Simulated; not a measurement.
A set of 12 reactions (ligand exchange), with CCSD(T)/CBS values in kJ/mol:

| reaction | ΔE |
| --- | --- |
| `[NH2][W](=[O])(=[O])[F]` + H–F → `[O]=[W](=[O])([F])[F]` + NH₃ | -30.4 |
| `O[SiH](O)N[Si](F)(F)F` + `C[SiH](O)O` → `C[SiH](O)O[SiH](O)O` + `N[Si](F)(F)F` | -60.1 |
| `[CH3][Zn][CH2][CH2][GeH3]` + PH₃ → `[CH3][Zn][PH2]` + `C[CH2][GeH3]` | -81.1 |
| `CNBF` + `OCF` → `FBOCF` + CH₃NH₂ | 3.9 |
| `O[SiH](O)[SiH2]Cl` + `[NH2][GeH2][OH]` → `[OH][GeH2][NH][SiH](O)O` + `[SiH3]Cl` | -118.4 |
| `O[SiH2]CC[SiH3]` + `O[SiH2]F` → `O[SiH2]O[SiH2]F` + `CC[SiH3]` | -133.6 |
| `CN([SiH3])[SiH2]O` + H–F → `CN([SiH3])[SiH2]F` + H₂O | -49.0 |
| `[OH][Mg][Cl]` + `O[SiH3]` → `[SiH3][O][Mg][Cl]` + H₂O | -39.8 |
| `FC[SiH2]CI` + HI → `FC[SiH2]I` + `CI` | -83.8 |
| `[SiH3]OB(S)Cl` + NH₃ → `NB(S)O[SiH3]` + HCl | -15.6 |
| `[OH][Al]([SH])[SH]` + HCl → `[OH][Al]([SH])[Cl]` + H₂S | -52.4 |
| `FB1OC[SiH2]1` + H₂S → `SB1OC[SiH2]1` + H–F | 68.1 |

Calculated with an electronic-structure code (gas phase, PBE0-D4/def2-TZVP geometries, no zero-point term in ΔE). CCSD(T)/CBS is the MP2 limit (def2-TZVPP, def2-QZVPP) plus CCSD(T) − MP2 in def2-TZVPP, frozen cores. This one scheme is used for every species. DFT in def2-TZVPP. B3LYP here is the variant with VWN-RPA as its local correlation; programs differ in this. def2 core potentials past Kr. For Ge, I, Mg, W outer-core shells are correlated without core-valence functions, which leaves a few kJ/mol of doubt a bond. Scalar relativity is left out up to krypton. Each species was taken in one conformer, which may not be the lowest.

Task: Give the mean, mean absolute and largest difference (level minus CCSD(T)/CBS, kJ/mol) for: PBE-D4, r2SCAN-D4, ωB97X-V, ωB97M-V, PBE, PBE0, B3LYP, HF/def2-TZVPP, CCSD/def2-TZVPP, CCSD(T)/def2-TZVPP, HF/def2-QZVPP, MP2/def2-QZVPP, HF/CBS(def2), MP2/CBS(def2). (An estimate is asked.)

Result: the program gave:
```
             level  mean  mean absolute  largest
            PBE-D4   4.6            7.4     20.7
         r2SCAN-D4  -0.1            3.9    -17.2
           ωB97X-V   0.5            3.6    -14.3
           ωB97M-V   0.5            3.8    -11.2
               PBE   3.7            7.8     24.0
              PBE0   1.6            5.5     16.6
             B3LYP  -0.8            6.8     15.9
     HF/def2-TZVPP  -7.3           12.8    -30.3
   CCSD/def2-TZVPP   0.0            3.1      8.9
CCSD(T)/def2-TZVPP   0.9            2.5      6.4
     HF/def2-QZVPP  -8.1           13.5    -32.8
    MP2/def2-QZVPP  -0.8            2.6     -8.1
      HF/CBS(def2)  -8.2           13.6    -33.1
     MP2/CBS(def2)  -0.9            2.7     -7.6
```

The largest T1 diagnostic in the set is 0.023, for `[O]=[W](=[O])([F])[F]` (customary mark 0.02).

CCSD(T)/CBS is a level of theory with its own doubt, and the functionals carry their triple-zeta basis error, so these figures describe this set and don't rank the functionals.

Wall times of runs on species here (2 to 15 atoms): PBE-D4/def2-TZVPP single point (42 runs), 0.2 to 15 s each on 2 to 4 threads, plus one NVIDIA H100 GPU for 6 of the runs; B97M-V/def2-TZVPP single point (34 runs), 0.45 to 18 s each on 2 to 4 threads, plus one NVIDIA H100 GPU for 3 of the runs; MP2/def2-QZVPP single point (27 runs), 2.4 to 30 s each on 2 to 4 threads, plus one NVIDIA H100 GPU for 8 of the runs; PBE0-D4/def2-TZVP vibrational analysis (34 runs), 0.8 s to 4.2 min each on 2 to 4 threads, plus one NVIDIA H100 GPU for 4 of the runs. They ran on various AMD EPYC, Arm Neoverse and Intel Xeon processors (where recorded). Some hosts and some GPUs were shared, and the program was a development build.
